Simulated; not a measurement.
Reactions of CH$_{5}$GaOSi (`O=[CH][GaH][SiH3]`).

Program: an electronic-structure code. Geometries: PBE0-D4/def2-TZVP. ΔE: electronic, gas phase. CBS: MP2 limit from def2 TZ/QZ plus the TZ coupled-cluster correction, frozen cores. This one scheme is used for every species. def2 core potentials past Kr. For Ga, Ge, Mg, Sb outer-core shells are correlated without core-valence functions, which leaves a few kJ/mol of doubt a bond. Scalar relativity is left out up to krypton. Each species was taken in one conformer, which may not be the lowest.

| reaction | CCSD(T)/CBS(def2) (kcal/mol) |
| --- | --- |
| `O=[CH][GaH][SiH3]` + `OB(S)S` → `[SiH3]OB(S)S` + `O=[CH][GaH2]` | -15.8 |
| `O=[CH][GaH][SiH3]` + `[OH][GaH][GaH2]` → `[OH][Ga]([SiH3])[GaH2]` + `O=[CH][GaH2]` | 0.2 |
| `O=[CH][GaH][SiH3]` + `[CH3][Ge]([CH3])([F])[Cl]` → `[CH3][Ge]([F])([SiH3])[Cl]` + `[CH3][GaH][CH]=O` | 3.6 |
| `O=[CH][GaH][SiH3]` + H–F → `[F][GaH][SiH3]` + `C=O` | ? |
| `O=[CH][GaH][SiH3]` → `O=[C]([SiH3])[GaH2]` | 8.5 |
| `O=[CH][GaH][SiH3]` + `C#C[O][SbH2]` → `[SiH3][GaH][O][SbH2]` + `C#CC=O` | -41.6 |
| `O=[CH][GaH][SiH3]` + `CO[Si](O)(O)O` → `CO[Si](O)(O)O[SiH3]` + `O=[CH][GaH2]` | -21.1 |
| `O=[CH][GaH][SiH3]` + `C[O][Mg][O][SiH3]` → `[SiH3][O][Mg][O][SiH3]` + `[CH3][GaH][CH]=O` | -47.7 |
| `O=[CH][GaH][SiH3]` + `N[SiH3]` → `N[SiH2][SiH3]` + `O=[CH][GaH2]` | ? |
| `O=[CH][GaH][SiH3]` + `NCBCl` → `O=[CH][GaH2]` + `[SiH3]NCBCl` | ? |

(1) Fill in the missing values. (Estimate.)

Largest T1 diagnostic: 0.018, for `O=[C]([SiH3])[GaH2]`.

## Answers

(1) Computed: `O=[CH][GaH][SiH3]` + H–F → `[F][GaH][SiH3]` + `C=O`: -27.9 kcal/mol; `O=[CH][GaH][SiH3]` + `N[SiH3]` → `N[SiH2][SiH3]` + `O=[CH][GaH2]`: +6.3 kcal/mol; `O=[CH][GaH][SiH3]` + `NCBCl` → `O=[CH][GaH2]` + `[SiH3]NCBCl`: -3.1 kcal/mol.

Wall-clock times of runs on species here (2 to 15 atoms): PBE0-D4/def2-TZVP relaxation (24 runs), 0.76 s to 4.2 min each on 2 to 4 threads, plus one NVIDIA H100 GPU for 4 of the runs; PBE0-D4/def2-TZVP vibrational analysis (18 runs), 1.2 s to 3.6 min each on 2 to 4 threads, plus one NVIDIA H100 GPU for one of the runs. They ran on various AMD EPYC, Arm Neoverse and Intel Xeon processors (where recorded). Some hosts and some GPUs were shared, so the times are rough. The program was a development build.
